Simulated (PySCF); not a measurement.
Sr, quintet (a higher spin typed on purpose: for this closed-shell atom it is a highly excited state, with an electron missing from the 4p shell) (core potentials on Sr).

Input for PySCF:
```python
from pyscf import gto, scf

mol = gto.M(
    atom='''
Sr    0.000000    0.000000    0.000000
''',
    basis='def2-tzvp',
    ecp={'Sr': 'def2-tzvp'},
    charge=0,
    spin=4,
    verbose=4,
)

mf = scf.UHF(mol)
mf.kernel()
```

### Question
Predict the total energy from HF/def2-TZVP.

### Answer
-29.444157 Ha

### Question
What <S^2> does HF/def2-TZVP give?

### Answer
6.005

### Question
Estimate the HOMO energy that HF/def2-TZVP returns for this input.

### Answer
-4.86 eV

These values belong to the state on which the SCF converged, which isn't shown to be the lowest.
